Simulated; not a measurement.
`C[O][Al]([CH3])[F]` + HCl → `C[O][Al]([F])[Cl]` + CH₄ at 500 K and 1 bar (ligand exchange at the Al–C bond).

Calculated with an electronic-structure code (gas phase, PBE0-D4/def2-TZVP geometries, no zero-point term in ΔE). CCSD(T)/CBS is the MP2 limit (def2-TZVPP, def2-QZVPP) plus CCSD(T) − MP2 in def2-TZVPP, frozen cores. This one scheme is used for every species. One conformer a species, not always the lowest.

| species | CCSD(T)/CBS energy (Eh) | H − E (kJ/mol) | S (J/(mol·K)) |
| --- | --- | --- | --- |
| `C[O][Al]([CH3])[F]` | -496.83409 | 260.9 | 441.4 |
| HCl | -460.38127 | 32.5 | 201.9 |
| `C[O][Al]([F])[Cl]` | -916.81237 | 164.6 | 411.5 |
| CH₄ | -40.46206 | 135.6 | 206.8 |

H − E and S are ideal-gas, rigid-rotor, harmonic terms from PBE0-D4/def2-TZVP, for one conformer and one mirror image of each species. 1 Eh = 2625.50 kJ/mol, R = 8.31446 J/(mol·K).

Q: By hand: ΔE, ΔH, ΔS and ΔG.

A: ΔE = (-916.81237) + (-40.46206) − (-496.83409) − (-460.38127) = -0.05907 Eh = -155.1 kJ/mol. Δ(H − E) = 164.6 + 135.6 − 260.9 − 32.5 = 6.8, so ΔH = -148.3 kJ/mol. ΔS = 411.5 + 206.8 − 441.4 − 201.9 = -25.0 J/(mol·K). ΔG = -148.3 − 500 × (-25.0)/1000 = -135.8 kJ/mol.

Q: By hand: the equilibrium constant, and the temperature at which ΔG would vanish if ΔH and ΔS stayed fixed.

A: log₁₀ K = −ΔG/(RT ln 10) = 14.2. ΔG = 0 at ΔH/ΔS = 5932 K, far beyond where these terms or the molecules hold.

ΔH outweighs TΔS. A doubt of 5 kJ/mol in ΔE shifts log₁₀ K by 0.5 here. Other conformers and mirror images would add mixing entropy, several J/(mol·K) or more a flexible species. Modes under 60 cm⁻¹, often nearly free rotors, make the harmonic entropy too high. These are equilibria of isolated gas molecules and say nothing of rates. Largest T1 diagnostic: 0.012 (customary marks: 0.02 for closed shells, 0.045 for open ones).

Wall-clock times of runs on species here (2 to 11 atoms): PBE0-D4/def2-TZVPP single point (4 runs), 0.2 to 4.4 s each; PBE0-D4/def2-TZVP relaxation (4 runs), 0.65 to 46 s each; MP2/def2-QZVPP single point (2 runs), 14 to 25 s each; CCSD(T)/def2-TZVPP single point (4 runs), 0.25 s to 2.6 min each. They ran on 2 to 4 threads of Arm Neoverse V2 (where recorded). Some hosts were shared with other jobs. The program was a development build.
